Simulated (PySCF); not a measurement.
**[Eu(MeOH)2]3+ at several levels of theory**

Computed with PySCF 2.14.0 (density fitting, no spin-orbit coupling) at the geometry relaxed with TPSS:

```xyz
13
[Eu(MeOH)2]3+ (singlet in the valence; each metal's 4f electrons, 6 of them, lie in its core potential, out of spins and levels)
Eu    1.2517    0.0000    0.0000
O     0.0496    0.4358    1.7956
H    -0.9428    0.3822    1.8286
C     0.4627    0.8813    3.2590
H     0.0503    0.1035    3.9193
H     1.5622    0.9078    3.2639
H     0.0083    1.8743    3.3930
O     0.0496   -0.4358   -1.7956
H    -0.9428   -0.3822   -1.8286
C     0.4627   -0.8813   -3.2590
H     0.0503   -0.1035   -3.9193
H     1.5622   -0.9078   -3.2639
H     0.0083   -1.8743   -3.3930
```

```
 level                                                              basis    state  HOMO (eV)  gap (eV)  charge on Eu1 (e)  population of f-type functions on Eu1 (polarisation alone where 4f lies in the core)  dipole about the centre of mass (D)  largest force component (eV/Å)
  TPSS      Eu lcecp-1-SVP with ECP52, O def2-SVP, H def2-SVP, C def2-SVP  singlet     -21.73      4.03               1.99                                                                                  0.04                                 2.26                            0.02
 B3LYP                                                           the same  singlet     -22.86      5.51               2.03                                                                                  0.05                                 2.10                            0.31
 TPSSh                                                           the same  singlet     -22.32      4.96               2.04                                                                                  0.05                                 2.12                            0.21
revPBE                                                           the same  singlet     -21.55      3.69               1.95                                                                                  0.05                                 2.37                            0.29
  TPSS  Eu lcecp-1-TZVP with ECP52, O def2-TZVP, H def2-TZVP, C def2-TZVP  singlet     -21.70      4.12               2.17                                                                                  0.05                                 2.24                            0.36
```

In the lcecp rows the 4f levels are missing from HOMO and gap, and the state counts the valence alone.

Charges are Mulliken's, which hang on the basis. The relaxation used the grid (50, 194), these runs (75, 302) or, all-electron (x2c bases, spin-free X2C Hamiltonian), (99, 590).

Problem. What does wB97X with Eu lcecp-1-SVP with ECP52, O def2-SVP, H def2-SVP, C def2-SVP give here?

Solution. state singlet, HOMO (eV) -25.56, gap (eV) 10.92, charge on Eu1 (e) 2.11, population of f-type functions on Eu1 (polarisation alone where 4f lies in the core) 0.05, dipole about the centre of mass (D) 1.77, largest force component (eV/Å) 0.54. Time: 18 s on 2 threads of Arm Neoverse V1, on a shared host, from an already converged density.

In the first row's basis the gap widens with exact exchange: 3.7 to 4.0 eV for revPBE, TPSS (none); 5.0 to 5.5 eV for TPSSh, B3LYP (a fixed share); 10.9 eV for wB97X (rising or full at long range).

No frequency check is given that shows the relaxed geometry to be a minimum. An lcecp potential fixes the number of 4f electrons, so in runs with it no electron can move into or out of that shell.
